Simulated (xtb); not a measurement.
xtb input (GFN2-xTB):

```bash
xtb mol.xyz --gfn 2 --sp --chrg 1 --uhf 0
```
mol.xyz:
```
3

Al     0.00000000     0.00000000     0.00000000
I     -0.00000000    -0.00000000    -2.36949799
I      0.00000000     0.00000000     2.36949799
```

Output:

```
           -------------------------------------------------
          |                Calculation Setup                |
           -------------------------------------------------

           -------------------------------------------------
          |                 G F N 2 - x T B                 |
           -------------------------------------------------

        Reference                      10.1021/acs.jctc.8b01176
      * Hamiltonian:
        H0-scaling (s, p, d)           1.850000    2.230000    2.230000
        zeta-weighting                 0.500000
      * Dispersion:
        s8                             2.700000
        a1                             0.520000
        a2                             5.000000
        s9                             5.000000
      * Repulsion:
        kExp                           1.500000    1.000000
        rExp                           1.000000
      * Coulomb:
        alpha                          2.000000
        third order                    shell-resolved
        anisotropic                    true
        a3                             3.000000
        a5                             4.000000
        cn-shift                       1.200000
        cn-exp                         4.000000
        max-rad                        5.000000

          ...................................................
          :                      SETUP                      :
          :.................................................:
          :  # basis functions                  30          :
          :  # atomic orbitals                  27          :
          :  # shells                            9          :
          :  # electrons                        16          :
          :  max. iterations                   250          :
          :  Hamiltonian                  GFN2-xTB          :
          :  restarted?                      false          :
          :  GBSA solvation                  false          :
          :  PC potential                    false          :
          :  electronic temp.          300.0000000     K    :
          :  accuracy                    1.0000000          :
          :  -> integral cutoff          0.2500000E+02      :
          :  -> integral neglect         0.1000000E-07      :
          :  -> SCF convergence          0.1000000E-05 Eh   :
          :  -> wf. convergence          0.1000000E-03 e    :
          :  Broyden damping             0.4000000          :
          :  net charge                          1          :
          :  unpaired electrons                  0          :
          ...................................................

 iter      E             dE          RMSdq      gap      omega  full diag
   1     -8.1855184 -0.818552E+01  0.349E+01    4.51       0.0  T
   2     -8.2198195 -0.343012E-01  0.517E+01    2.63       1.0  T
   3     -5.0768624  0.314296E+01  0.920E+01    2.25       1.0  T
   4     -2.3605556  0.271631E+01  0.688E+01    2.47       1.0  T
   5     -8.3431922 -0.598264E+01  0.121E+01    3.17       1.0  T
   6     -8.3554919 -0.122997E-01  0.380E+00    3.30       1.0  T
   7     -8.3769583 -0.214665E-01  0.535E+00    3.58       1.0  T
   8     -8.3773458 -0.387442E-03  0.336E+00    3.53       1.0  T
   9     -8.3759414  0.140437E-02  0.429E+00    3.51       1.0  T
  10     -8.3777260 -0.178458E-02  0.111E+00    3.48       1.0  T
  11     -8.3775496  0.176399E-03  0.323E-01    3.50       1.0  T
  12     -8.3777333 -0.183744E-03  0.364E-01    3.50       1.0  T
  13     -8.3777547 -0.213389E-04  0.271E-01    3.49       1.0  T
  14     -8.3777579 -0.327802E-05  0.365E-02    3.48       1.6  T
  15     -8.3777582 -0.314883E-06  0.587E-03    3.48       9.8  T
  16     -8.3777583 -0.150355E-07  0.160E-03    3.48      36.2  T
  17     -8.3777583 -0.198417E-08  0.113E-04    3.48     510.8  T
  18     -8.3777583 -0.837908E-11  0.334E-06    3.48   17260.9  T

   *** convergence criteria satisfied after 18 iterations ***

         #    Occupation            Energy/Eh            Energy/eV
      -------------------------------------------------------------
         1        2.0000           -0.9785183             -26.6268
         2        2.0000           -0.9776329             -26.6027
         3        2.0000           -0.7486421             -20.3716
         4        2.0000           -0.6813501             -18.5405
         5        2.0000           -0.6813501             -18.5405
         6        2.0000           -0.6780350             -18.4503
         7        2.0000           -0.6604156             -17.9708
         8        2.0000           -0.6604156             -17.9708 (HOMO)
         9                         -0.5324115             -14.4877 (LUMO)
        10                         -0.4388419             -11.9415
        11                         -0.4388419             -11.9415
        12                         -0.3992197             -10.8633
        13                         -0.3992197             -10.8633
       ...                                ...                  ...
        27                          3.4339741              93.4432
      -------------------------------------------------------------
                  HL-Gap            0.1280041 Eh            3.4832 eV
             Fermi-level           -0.5964136 Eh          -16.2292 eV

 SCC (total)                   0 d,  0 h,  0 min,  0.003 sec
 SCC setup                      ...        0 min,  0.000 sec (  2.132%)
 Dispersion                     ...        0 min,  0.000 sec (  0.498%)
 classical contributions        ...        0 min,  0.000 sec (  0.333%)
 integral evaluation            ...        0 min,  0.001 sec ( 20.412%)
 iterations                     ...        0 min,  0.002 sec ( 55.633%)
 molecular gradient             ...        0 min,  0.001 sec ( 19.634%)
 printout                       ...        0 min,  0.000 sec (  1.176%)

         :::::::::::::::::::::::::::::::::::::::::::::::::::::
         ::                     SUMMARY                     ::
         :::::::::::::::::::::::::::::::::::::::::::::::::::::
         :: total energy              -8.312237760770 Eh    ::
         :: gradient norm              0.073645200352 Eh/a0 ::
         :: HOMO-LUMO gap              3.483168002502 eV    ::
         ::.................................................::
         :: SCC energy                -8.377758413494 Eh    ::
         :: -> isotropic ES            0.139258912391 Eh    ::
         :: -> anisotropic ES          0.000082215958 Eh    ::
         :: -> anisotropic XC         -0.022410778938 Eh    ::
         :: -> dispersion             -0.002516322597 Eh    ::
         :: repulsion energy           0.065520652725 Eh    ::
         :: add. restraining           0.000000000000 Eh    ::
         :: total charge               1.000000000000 e     ::
         :::::::::::::::::::::::::::::::::::::::::::::::::::::

           -------------------------------------------------
          |                Property Printout                |
           -------------------------------------------------

    * Orbital Energies and Occupations

         #    Occupation            Energy/Eh            Energy/eV
      -------------------------------------------------------------
         1        2.0000           -0.9785183             -26.6268
         2        2.0000           -0.9776329             -26.6027
         3        2.0000           -0.7486421             -20.3716
         4        2.0000           -0.6813501             -18.5405
         5        2.0000           -0.6813501             -18.5405
         6        2.0000           -0.6780350             -18.4503
         7        2.0000           -0.6604156             -17.9708
         8        2.0000           -0.6604156             -17.9708 (HOMO)
Note: The following floating-point exceptions are signalling: IEEE_DENORMAL
normal termination of xtb
         9                         -0.5324115             -14.4877 (LUMO)
        10                         -0.4388419             -11.9415
        11                         -0.4388419             -11.9415
        12                         -0.3992197             -10.8633
        13                         -0.3992197             -10.8633
        14                         -0.3166120              -8.6155
        15                         -0.3166120              -8.6155
        16                         -0.2867194              -7.8020
        17                         -0.2421535              -6.5893
        18                         -0.2421535              -6.5893
        19                         -0.1835956              -4.9959
       ...                                ...                  ...
        27                          3.4339741              93.4432
      -------------------------------------------------------------
                  HL-Gap            0.1280041 Eh            3.4832 eV
             Fermi-level           -0.5964136 Eh          -16.2292 eV

     #   Z          covCN         q      C6AA      α(0)
     1  13 Al       1.666     0.528   182.487    33.079
     2  53 I        0.833     0.236   354.855    32.520
     3  53 I        0.833     0.236   354.855    32.520

 Mol. C6AA /au·bohr⁶  :       2566.326542
 Mol. C8AA /au·bohr⁸  :     238348.466109
 Mol. α(0) /au        :         98.117898

Wiberg/Mayer (AO) data.
largest (>0.10) Wiberg bond orders for each atom

 ---------------------------------------------------------------------------
     #   Z sym  total        # sym  WBO       # sym  WBO       # sym  WBO
 ---------------------------------------------------------------------------
     1  13 Al   3.432 --     3 I    1.716     2 I    1.716
     2  53 I    1.893 --     1 Al   1.716     3 I    0.176
     3  53 I    1.893 --     1 Al   1.716     2 I    0.176
 ---------------------------------------------------------------------------

Topologies differ in total number of bonds
Writing topology from bond orders to xtbtopo.mol

molecular dipole:
                 x           y           z       tot (Debye)
 q only:        0.000       0.000       0.000
   full:       -0.000       0.000       0.000       0.000
molecular quadrupole (traceless):
                xx          xy          yy          xz          yz          zz
 q only:       -4.736       0.000      -4.736       0.000       0.000       9.473
  q+dip:       -1.010       0.000      -1.010       0.000       0.000       2.019
   full:        2.767      -0.000       2.767       0.000       0.000      -5.535

           -------------------------------------------------
          | TOTAL ENERGY               -8.312237760770 Eh   |
          | GRADIENT NORM               0.073645200352 Eh/α |
          | HOMO-LUMO GAP               3.483168002502 eV   |
           -------------------------------------------------

------------------------------------------------------------------------
------------------------------------------------------------------------
 total:
 SCF:
```
